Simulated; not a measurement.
Values are calculated unless marked as measured or tabulated.
All-electron atom: the americium ion Am3+ in [Rn] 5f6. Code: a radial shooting solver on a logarithmic mesh with Libxc functionals. Model: Dirac Kohn-Sham, PBE, spin-unpolarised, spherical densities, finite nucleus; open shells fill j = l - 1/2 first; Fermi nuclear charge, rms radius 5.9048 fm.

Unscreened Slater integrals over Kohn-Sham orbitals (cm^-1). Large and small components are both included. Empty in this configuration: 5f7/2.

integral,value
"F0(5f5/2,5f5/2)",161800
"F2(5f5/2,5f5/2)",79933
"F4(5f5/2,5f5/2)",51952
"F0(5f5/2,6p3/2)",127710
"F2(5f5/2,6p3/2)",56088
"G2(5f5/2,6p3/2)",36415
"G4(5f5/2,6p3/2)",26987
"F0(5f5/2,6p1/2)",140700
"G2(5f5/2,6p1/2)",49318
"F0(5f5/2,6s1/2)",150060
"G3(5f5/2,6s1/2)",47882
"F0(5f5/2,5f7/2)",159700
"F2(5f5/2,5f7/2)",78793
"F4(5f5/2,5f7/2)",51168
"G2(5f5/2,5f7/2)",78695
"G4(5f5/2,5f7/2)",51117
"G6(5f5/2,5f7/2)",37419
"F0(6p3/2,6p3/2)",112950
"F2(6p3/2,6p3/2)",62011
"F0(6p3/2,6p1/2)",120110
"G2(6p3/2,6p1/2)",61639
"F0(6p3/2,6s1/2)",124690
"G1(6p3/2,6s1/2)",73347
"F0(6p3/2,5f7/2)",126790
"F2(6p3/2,5f7/2)",56501
"G2(6p3/2,5f7/2)",37765
"G4(6p3/2,5f7/2)",27819
"F0(6p1/2,6p1/2)",129580
"F0(6p1/2,6s1/2)",135870
"G1(6p1/2,6s1/2)",93578
"F0(6p1/2,5f7/2)",139440
"G4(6p1/2,5f7/2)",36294
"F0(6s1/2,6s1/2)",143470
"F0(6s1/2,5f7/2)",148530
"G3(6s1/2,5f7/2)",48432
"F0(5f7/2,5f7/2)",157670
"F2(5f7/2,5f7/2)",77749
"F4(5f7/2,5f7/2)",50463
"F6(5f7/2,5f7/2)",36927

Cost: the calculation behind this took 0.15 s (wall time) on one thread (processor not recorded).
